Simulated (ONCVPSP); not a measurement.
**Transferability test, ONCV potential for indium (In)**

ONCVPSP 4.0.1 input, shortened (lines: element, Z, core and valence counts, functional; n l f; lmax; l rc ep ncon nbas qcut; lloc lpopt rc5 dvloc0; l nproj debl; icmod fcfact rcfact), PBEsol, scalar-relativistic:

```
  In 49.00    8    3  -116133      upf
    1    0    2.00
    2    0    2.00
    2    1    6.00
    3    0    2.00
    3    1    6.00
    3    2   10.00
    4    0    2.00
    4    1    6.00
    4    2   10.00
    5    0    2.00
    5    1    1.00
    2
    0    2.20    0.00    4    9    3.40
    1    3.05    0.00    3    6    3.00
    2    1.00    0.00    4    8    9.60
    2    5    1.00    0.00
    0    2    1.10
    1    1    0.30
    2    0    2.30
    3    3.25    1.65
```

Energies are relative to the spin-unpolarised reference configuration 4d10 5s2 5p1; without spin polarisation the order of configurations can differ from experiment. Not all tests gave a result: 1 of 4 tests not solved or not reliable.

```
valence configuration  charge  ΔE all-electron (eV)  error AE − PS (meV)
         4d10 5s2 5p0      +1                 5.361                 -4.3
         4d10 5s1 5p0      +2                24.640                  -35
          4d9 5s2 5p1      +1                25.091                 -132
```

Note: ghosts flagged at negative energy: s at -148.8 eV, p at -53.6 eV; no localised positive-energy state flagged. A true bound ghost makes a file unfit for plane-wave use.

Timing: the ONCVPSP run behind this took 2.6 s (wall time) on one thread (processor not recorded).
